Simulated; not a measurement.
An input meant for the cluster Al2SiO5 (charge 0, singlet; atoms displaced at random, 0.03 Å in each coordinate).

```yaml
crystal:
  periodic: [false, false, false]
  atoms:
    - {symbol: Al, position_ang: [-0.112198, -0.069651, 0.059651]}
    - {symbol: Al, position_ang: [2.197400, 1.293980, -1.916613]}
    - {symbol: Si, position_ang: [-1.755656, -0.985696, 1.519873]}
    - {symbol: O, position_ang: [-0.793471, 0.428488, 1.681694]}
    - {symbol: O, position_ang: [-1.092577, -1.515462, 0.052971]}
    - {symbol: O, position_ang: [-2.795045, -1.633034, 2.512449]}
    - {symbol: O, position_ang: [3.285915, 1.987705, -2.951471]}
    - {symbol: O, position_ang: [1.066424, 0.597870, -0.950125]}
basis:
  gaussian: {orbitals: "6-31++G**", nuclear_model: gaussian}
hamiltonian: {xc: {name: wB97M-V}, dispersion: rvv10}
accuracy: high
output: {forces: true}
```

```sh
$ dft run in.yaml --threads 4 --pin off --events-out ev --progress --plain --max-ram 4787MiB
```

Problem. Predict how the program answers.

Solution. The input was rejected before any iteration. The functional holds a nonlocal dispersion part already, so the dispersion key must go.
```
Error: invalid value for `hamiltonian.dispersion`: this functional's text states its nonlocal part
```

The run behind this (8 atoms in its input) lasted 0.05 s of wall time on 4 threads of Arm Neoverse V1. The host was shared, and the program was a development build.
